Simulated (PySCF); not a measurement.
PySCF was given this input:
```python
from pyscf import gto, scf, dft

mol = gto.Mole()
mol.atom = '''
    P     0.00000000    0.00000000    0.00000000
'''
mol.basis = '6-31g*'
mol.spin = 3
mol.verbose = 4
mol.build()

mf = dft.UKS(mol)
mf.xc = 'tpssh'
mf.kernel()
mf.analyze()
```

### Question
Predict the number of basis functions from TPSSH/6-31G* run with PySCF.

### Answer
18

### Question
What <S^2> does TPSSH/6-31G* give?

### Answer
3.751

### Question
What is the computed total energy (TPSSH/6-31G*)?

### Answer
-341.256034 Ha

### Question
Estimate the HOMO energy that TPSSH/6-31G* returns for this input.

### Answer
-6.85 eV

These values belong to the state on which the SCF converged, which isn't shown to be the lowest.
